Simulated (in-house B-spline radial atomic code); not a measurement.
A calculation on Rf VII (Rf6+): its settings, and results tabulated from the run. Method: scalar-relativistic (X2C) M06-L, spin-polarised, spherical fractional occupations, Fermi nucleus of rms radius 5.95324 fm. Calculated with an all-electron radial atomic-structure program (B-spline basis).

Command:
```bash
python run_scf.py task.json out
```
Settings (nuclear radius in fm, mass in u):
```
Z                104
configuration    [Rn] 5f12
hamiltonian      x2c
method           m06l
spin_polarised   True
nucleus          fermi
rms_radius       5.95324
atomic_mass      267.12179
speed_of_light   137.035999084
```

Output (hartree, bohr):
```
 radial grid: 68 intervals, B-splines of order 8, outer radius 28.6567 bohr

 iter        energy (Eh)    residual
    1      -38517.373983    4.55e-01
    2      -38517.430757    8.86e-03
    3      -38517.432046    5.07e-03
    4      -38517.432314    4.36e-03
    5      -38517.432425    2.03e-03
    6      -38517.432461    2.06e-03
    7      -38517.432477    2.05e-03
    8      -38517.432484    1.31e-03
    9      -38517.432487    1.66e-03
   10      -38517.432490    1.27e-03
   11      -38517.432491    1.25e-03
   12      -38517.432493    1.01e-03
   13      -38517.432493    8.51e-04
   14      -38517.432494    6.74e-04
   15      -38517.432494    5.36e-04
   16      -38517.432494    4.19e-04
   17      -38517.432495    7.73e-05
   18      -38517.432493    6.39e-04
   19      -38517.432495    7.99e-05
   20      -38517.432495    3.20e-05
   21      -38517.432495    1.55e-05
   22      -38517.432495    9.86e-06
   23      -38517.432495    5.39e-06
   24      -38517.432495    2.10e-06
   25      -38517.432495    1.57e-06
   26      -38517.432495    4.80e-07

 total energy                    -38517.43249
 kinetic                           51159.4064
 electron-nucleus                -102923.8340
 Hartree                           13858.3482
 exchange-correlation               -611.3531

 orbital      occ     eigenvalue          <r>       <r^2>       <1/r>       r_max
 1s up      1.000     -5768.4477    0.0102229 0.000155599     188.772    0.005217
 1s down    1.000     -5768.4477    0.0102229 0.000155599     188.772    0.005217
 2s up      1.000     -1137.0059    0.0459305  0.00258057     46.3204      0.0392
 2s down    1.000     -1137.0052    0.0459304  0.00258056     46.3205      0.0392
 2p up      3.000      -908.0465    0.0446942  0.00247496     29.4262     0.03412
 2p down    3.000      -908.0457     0.044694  0.00247494     29.4262     0.03412
 3s up      1.000      -301.0927     0.121229   0.0170076     15.8821       0.113
 3s down    1.000      -301.0730     0.121225   0.0170066     15.8829       0.113
 3p up      3.000      -238.7501     0.127809   0.0191017     11.4994      0.1181
 3p down    3.000      -238.7289     0.127805   0.0191005     11.4999      0.1181
 3d up      5.000      -189.8742     0.118635   0.0164503     10.0954     0.09797
 3d down    5.000      -189.8571     0.118629   0.0164488     10.0959     0.09797
 4s up      1.000       -84.6695     0.261011   0.0770947     6.59725      0.2509
 4s down    1.000       -84.6572     0.261029    0.077103     6.59609      0.2509
 4p up      3.000       -64.2189     0.284896   0.0923667      5.1286      0.2724
 4p down    3.000       -64.2095     0.284896   0.0923617     5.12815      0.2724
 4d up      5.000       -45.7351     0.296558    0.101185     4.49401      0.2767
 4d down    5.000       -45.7239     0.296534     0.10116     4.49392      0.2768
 5s up      1.000       -22.3735     0.528539    0.312255     2.91878      0.5083
 5s down    1.000       -22.3139     0.527993    0.311611     2.92314      0.5081
 5p up      3.000       -15.7636     0.596699     0.39929     2.34073      0.5682
 5p down    3.000       -15.6904     0.596006    0.398409     2.34435      0.5679
 4f up      7.000       -28.3352     0.285265   0.0942245     4.12091      0.2356
 4f down    7.000       -28.3161     0.285241   0.0941954     4.12086      0.2357
 5d up      5.000        -9.3360     0.684268    0.530445     1.95585      0.6325
 5d down    5.000        -9.2550      0.68382     0.52998     1.95815      0.6316
 6s up      1.000        -5.5943      1.11364     1.38077     1.25342       1.039
 6s down    1.000        -5.5389      1.11871     1.39313     1.24466       1.042
 6p up      3.000        -3.8742      1.34234      2.0047    0.972401       1.231
 6p down    3.000        -3.8426      1.34919     2.02473    0.965308       1.234
 5f up      7.000        -3.5511     0.879276    0.906609     1.48075      0.7312
 5f down    5.000        -3.4771     0.883723    0.917675     1.47584      0.7302
```


One-electron X2C: radii and densities carry no picture-change correction, so inner-shell <1/r> comes out high (for 1s by about 2 % at Z = 33, 5 % at 54, 10 % at 75, 30 % at 118) and <r> low.

The calculation behind this took 2.8 s of wall time on one thread (processor not recorded).
